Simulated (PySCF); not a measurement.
Calculation: PySCF 2.14.0 with B3LYP-D3(BJ)/def2-TZVP // TPSS-D3(BJ)/def2-SVP. Gas-phase values, no solvent. One relaxed conformer stands for a flexible species; it need not be the lowest. B3LYP has the VWN-RPA correlation part, as in Gaussian. 

Reference species: [Zn(NH2)(SH)] (neutral, multiplicity 1).

charge on the central atom (Mulliken): 0.42 e
coordination number: 2
charge on the central atom (meta-Löwdin): 1.10 e

Changed species: [Zn(NH2)(CH3)] (Y = CH3; the reference has Y = SH).

Task: Give the shifts of the charge on the central atom (Mulliken), coordination number and charge on the central atom (meta-Löwdin).

Result: the charge on the central atom (Mulliken) stays essentially unchanged; the coordination number hardly moves; the charge on the central atom (meta-Löwdin) falls by 0.03 e, to 1.07 e.
